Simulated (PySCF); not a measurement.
# Finite-field polarisability of Cd(2+) (cadmium, charge +2)

[Kr] 4d10, closed-shell 1S. All numbers are calculated (PySCF 2.14, scalar relativity through the core potential, in aug-cc-pwCVDZ-PP with ECP28MDF). Frozen: 4s2 4p6. Energy changes in a uniform field (μhartree):

```json
{"axis": "x", "F (au)": "0.0066", "HF": "-98.806", "MP2": "-101.999", "CCSD": "-100.978", "CCSD(T)": "-101.795"}
{"axis": "x", "F (au)": "0.0132", "HF": "-395.280", "MP2": "-408.064", "CCSD": "-403.970", "CCSD(T)": "-407.241"}
```

Problem. Derive α along x at CCSD(T) from the two fields.

Solution. With ΔE = −αF²/2 − γF⁴/24, α = −(16 ΔE(F) − ΔE(2F))/(6F²) = 4.674 bohr³.

Problem. And the mean polarisability at each level?

Solution. HF 4.536, MP2 4.683, CCSD 4.636, CCSD(T) 4.674 bohr³.

A double-zeta set is small for polarisabilities.
